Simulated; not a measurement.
One change: `[OH][Ge]1([F])[CH2][O]1` becomes `[F][Ge]1([SH])[CH2][O]1`.

PBE0-D4/def2-TZVP geometries, multiplicity 1. Each molecule was computed in one conformer, which needn't be the lowest.

Scalar relativity is left out up to krypton.

| property | `[OH][Ge]1([F])[CH2][O]1` |
| --- | --- |
| LUMO energy (ωB97M-V/def2-TZVPP) / eV | 0.62 |
| LUMO energy (B3LYP/def2-TZVPP) / eV | -1.70 |
| HOMO energy (B3LYP/def2-TZVPP) / eV | -7.49 |
| LUMO energy (PBE0/def2-TZVPP) / eV | -1.34 |
| HOMO–LUMO gap (PBE0/def2-TZVPP) / eV | 6.35 |
| size of the dipole moment (PBE/def2-TZVPP) / D | 2.66 |

Problem. Give the same properties after the change, and the shifts. (Best estimate.)

Solution. The program gave:
| property | `[F][Ge]1([SH])[CH2][O]1` | shift |
| --- | --- | --- |
| LUMO energy (ωB97M-V/def2-TZVPP) / eV | 0.48 | -0.14 |
| LUMO energy (B3LYP/def2-TZVPP) / eV | -1.81 | -0.11 |
| HOMO energy (B3LYP/def2-TZVPP) / eV | -7.22 | 0.27 |
| LUMO energy (PBE0/def2-TZVPP) / eV | -1.51 | -0.17 |
| HOMO–LUMO gap (PBE0/def2-TZVPP) / eV | 5.93 | -0.42 |
| size of the dipole moment (PBE/def2-TZVPP) / D | 2.61 | -0.05 |

With PBE0 the HOMO rises by 0.25 eV and the LUMO falls by 0.17 eV, so the gap narrows by about 0.42 eV. PBE moves the HOMO by 0.17 eV and ωB97M-V by 0.34 eV. Dipoles are sizes alone; their direction can turn.

B3LYP here is the variant with VWN-RPA as its local correlation; programs differ in this.

Positive LUMOs are unbound, so they and the gaps depend on the basis.

Wall times of runs on species here (8 atoms): PBE0-D4/def2-TZVPP single point (2 runs), 3 to 4.6 s each; B97M-V/def2-TZVPP single point, 11 s; wB97M-V/def2-TZVPP single point (2 runs), 10 to 14 s each; PBE0-D4/def2-TZVP relaxation (2 runs), 57 to 75 s each; PBE0-D4/def2-TZVP vibrational analysis, 3.7 min. They ran on 4 threads of Arm Neoverse V1 (where recorded). Some hosts were shared with other jobs. The program was a development build.
